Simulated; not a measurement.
CH4FInSe, SMILES `[CH3][In]([F])[SeH]`, relaxed with RKS PBE0-D4/def2-TZVP from a GFN2-xTB geometry. The force threshold is 0.005 eV/Å; the program also tests the step.

Total charge 0; spin multiplicity 1. In takes the def2 core potential.

Start:

```xyz
8

C    -0.352   -0.938   -1.381
In    0.097    0.324    0.421
F     0.770   -0.792    1.930
Se    0.098    2.679    1.364
H    -0.847   -0.332   -2.133
H     0.596   -1.322   -1.745
H    -0.986   -1.752   -1.043
H     0.624    2.131    2.587
```

```
step  energy (eV)  largest force (eV/Å)  largest move (Å)
   1  -74334.6839                 1.170             0.000
   2  -74334.7743                 0.264             0.192
   3  -74334.8048                 0.139             0.113
   4  -74334.8076                 0.063             0.020
   5  -74334.8086                 0.067             0.030
   6  -74334.8098                 0.018             0.031
   7  -74334.8102                 0.007             0.019
   8  -74334.8102                 0.004             0.004
```

End:

```xyz
8

C    -0.339   -0.873   -1.313
In    0.132    0.201    0.464
F     0.801   -0.878    1.960
Se    0.064    2.577    1.198
H    -0.828   -0.226   -2.038
H     0.585   -1.269   -1.735
H    -0.994   -1.704   -1.051
H     0.578    2.170    2.514
```

It took 33 s on 4 threads of a server CPU on a shared host, with 0.52 GiB of host memory at the peak.
